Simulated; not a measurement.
Steps of a relaxation of `O=C=[N][GeH2]` radical with UKS PBE0-D4/def2-TZVP.

```sh
$ dft run in.yaml --threads 4 --pin off --events-out ev --progress --plain --max-ram 10444MiB
```

```yaml
crystal:
  periodic: [false, false, false]
  atoms:
    - {symbol: O, position_ang: [1.457985, -2.172040, 1.205808]}
    - {symbol: C, position_ang: [0.908894, -1.275337, 0.661071]}
    - {symbol: N, position_ang: [0.401825, -0.335178, 0.082708]}
    - {symbol: Ge, position_ang: [-1.014641, 0.688540, -0.493662]}
    - {symbol: H, position_ang: [-0.653355, 1.098744, -1.957346]}
    - {symbol: H, position_ang: [-1.058607, 1.931172, 0.455322]}
basis:
  gaussian: {orbitals: def2-TZVP}
magnetization: {spin_polarized: true, initial_magnetization: 1}
hamiltonian: {xc: pbe0, dispersion: d4}
relax: {f_tol: 0.005, max_steps: 150}
```

Positions (Å) and forces (eV/Å) along the path, 18 of 18 steps:

```xyz
6
step=1 energy=-61113.7470 eV
O     1.458   -2.172    1.206   -0.803    1.295   -0.786
C     0.909   -1.275    0.661   -0.071    0.160   -0.109
N     0.402   -0.335    0.083    0.647   -1.239    0.764
Ge   -1.015    0.689   -0.494    0.315    0.124    0.029
H    -0.653    1.099   -1.957   -0.078   -0.101    0.254
H    -1.059    1.931    0.455   -0.011   -0.239   -0.153
6
step=2 energy=-61113.7894 eV
O     1.432   -2.151    1.193   -0.093    0.116   -0.068
C     0.901   -1.261    0.653    0.033   -0.069    0.039
N     0.413   -0.330    0.082   -0.039    0.050   -0.025
Ge   -0.998    0.689   -0.489    0.132   -0.060    0.046
H    -0.652    1.079   -1.945   -0.027   -0.001    0.048
H    -1.055    1.910    0.460   -0.006   -0.035   -0.040
6
step=3 energy=-61113.7908 eV
O     1.426   -2.151    1.193   -0.013   -0.011    0.010
C     0.902   -1.259    0.653    0.006   -0.035    0.018
N     0.419   -0.327    0.081   -0.008    0.085   -0.051
Ge   -0.991    0.685   -0.488    0.025   -0.042    0.027
H    -0.657    1.081   -1.941   -0.004    0.000   -0.007
H    -1.056    1.907    0.456   -0.005    0.004    0.004
6
step=4 energy=-61113.7913 eV
O     1.417   -2.156    1.195    0.003   -0.051    0.032
C     0.903   -1.259    0.653    0.022   -0.042    0.024
N     0.435   -0.320    0.081   -0.119    0.193   -0.121
Ge   -0.987    0.685   -0.488    0.080   -0.113    0.075
H    -0.666    1.081   -1.943    0.013    0.002   -0.014
H    -1.060    1.905    0.456    0.001    0.010    0.004
6
step=5 energy=-61113.7929 eV
O     1.396   -2.161    1.195    0.002   -0.039    0.019
C     0.905   -1.254    0.651    0.019   -0.024    0.025
N     0.461   -0.303    0.076   -0.075    0.120   -0.080
Ge   -0.980    0.679   -0.484    0.042   -0.093    0.052
H    -0.675    1.075   -1.942    0.011    0.013   -0.025
H    -1.065    1.899    0.458    0.001    0.023    0.009
6
step=6 energy=-61113.7939 eV
O     1.375   -2.160    1.205   -0.005    0.008   -0.003
C     0.907   -1.248    0.648   -0.002   -0.002    0.001
N     0.486   -0.294    0.059   -0.005    0.001   -0.003
Ge   -0.975    0.668   -0.480    0.022   -0.004    0.005
H    -0.685    1.079   -1.938   -0.004   -0.004   -0.014
H    -1.065    1.891    0.460   -0.006    0.001    0.013
6
step=7 energy=-61113.7940 eV
O     1.368   -2.156    1.216   -0.008    0.015   -0.007
C     0.906   -1.247    0.648    0.005   -0.006    0.005
N     0.493   -0.298    0.044    0.007   -0.001    0.002
Ge   -0.969    0.668   -0.482   -0.018   -0.004   -0.001
H    -0.691    1.085   -1.941    0.006    0.002    0.002
H    -1.065    1.883    0.468    0.010   -0.006   -0.001
6
step=8 energy=-61113.7941 eV
O     1.362   -2.150    1.224   -0.005    0.013   -0.005
C     0.906   -1.244    0.647    0.003   -0.004    0.000
N     0.498   -0.299    0.034    0.009   -0.017    0.003
Ge   -0.969    0.666   -0.484   -0.009    0.006    0.005
H    -0.694    1.089   -1.942    0.002    0.004    0.007
H    -1.060    1.874    0.475    0.000   -0.002   -0.010
6
step=9 energy=-61113.7943 eV
O     1.358   -2.140    1.239   -0.010    0.025   -0.017
C     0.905   -1.244    0.646    0.004   -0.001    0.006
N     0.500   -0.309    0.014    0.011   -0.031    0.014
Ge   -0.969    0.663   -0.486   -0.002    0.018   -0.007
H    -0.698    1.100   -1.942   -0.003    0.000    0.013
H    -1.055    1.865    0.483    0.001   -0.010   -0.009
6
step=10 energy=-61113.7943 eV
O     1.356   -2.119    1.269   -0.049    0.096   -0.075
C     0.903   -1.243    0.645    0.004    0.009    0.008
N     0.498   -0.332   -0.023    0.037   -0.101    0.064
Ge   -0.968    0.660   -0.493    0.008    0.025   -0.008
H    -0.704    1.124   -1.942   -0.003   -0.008    0.025
H    -1.042    1.846    0.498    0.002   -0.021   -0.015
6
step=11 energy=-61113.7945 eV
O     1.357   -2.118    1.269   -0.029    0.053   -0.045
C     0.902   -1.243    0.645    0.010    0.000    0.017
N     0.496   -0.333   -0.023    0.014   -0.051    0.028
Ge   -0.969    0.661   -0.493    0.006    0.010   -0.006
H    -0.702    1.123   -1.942   -0.003   -0.002    0.013
H    -1.042    1.846    0.498    0.003   -0.011   -0.008
6
step=12 energy=-61113.7947 eV
O     1.360   -2.104    1.282    0.004   -0.004    0.008
C     0.900   -1.242    0.646   -0.012    0.016   -0.017
N     0.487   -0.350   -0.041    0.003   -0.005    0.006
Ge   -0.969    0.661   -0.498    0.002   -0.007    0.000
H    -0.702    1.136   -1.940    0.001    0.000   -0.002
H    -1.034    1.835    0.505    0.002    0.000    0.005
6
step=13 energy=-61113.7948 eV
O     1.361   -2.087    1.298   -0.003    0.011    0.000
C     0.897   -1.240    0.645   -0.011    0.006   -0.018
N     0.479   -0.366   -0.062    0.014   -0.019    0.017
Ge   -0.971    0.661   -0.503    0.003   -0.012    0.006
H    -0.700    1.147   -1.941   -0.003    0.009    0.000
H    -1.024    1.821    0.517   -0.001    0.005   -0.005
6
step=14 energy=-61113.7948 eV
O     1.363   -2.073    1.314   -0.025    0.046   -0.032
C     0.895   -1.240    0.644    0.006   -0.021    0.007
N     0.473   -0.383   -0.081    0.021   -0.025    0.021
Ge   -0.972    0.658   -0.507    0.003    0.014    0.004
H    -0.702    1.164   -1.939   -0.001   -0.008   -0.003
H    -1.016    1.811    0.522   -0.004   -0.007    0.003
6
step=15 energy=-61113.7948 eV
O     1.360   -2.081    1.308   -0.022    0.037   -0.032
C     0.896   -1.240    0.644    0.016   -0.027    0.028
N     0.480   -0.374   -0.073    0.008   -0.005    0.002
Ge   -0.968    0.659   -0.504   -0.010    0.007   -0.002
H    -0.704    1.156   -1.941    0.003   -0.003    0.012
H    -1.021    1.816    0.521    0.005   -0.008   -0.008
6
step=16 energy=-61113.7948 eV
O     1.360   -2.081    1.306   -0.004    0.008   -0.006
C     0.896   -1.240    0.644    0.003   -0.008    0.009
N     0.479   -0.373   -0.072    0.004   -0.001   -0.003
Ge   -0.970    0.659   -0.504    0.001    0.001    0.000
H    -0.702    1.154   -1.940   -0.002    0.001    0.002
H    -1.021    1.816    0.520   -0.001    0.000   -0.002
6
step=17 energy=-61113.7949 eV
O     1.357   -2.078    1.310    0.003   -0.003    0.002
C     0.896   -1.239    0.643   -0.005    0.005   -0.002
N     0.482   -0.374   -0.077   -0.007    0.003   -0.002
Ge   -0.969    0.658   -0.505    0.011   -0.006    0.003
H    -0.705    1.156   -1.940   -0.001    0.001    0.001
H    -1.019    1.813    0.522   -0.001    0.000   -0.001
6
step=18 energy=-61113.7949 eV
O     1.357   -2.073    1.315   -0.002    0.004   -0.003
C     0.895   -1.239    0.643   -0.003    0.002   -0.002
N     0.480   -0.380   -0.084   -0.001   -0.002    0.003
Ge   -0.969    0.658   -0.506    0.005   -0.004    0.003
H    -0.705    1.161   -1.939    0.000    0.000   -0.001
H    -1.016    1.809    0.525    0.000    0.000    0.000
```

Hardware: 4 threads of an Arm Neoverse V1 on a shared host. Wall time 51 s, peak host memory 0.44 GiB.
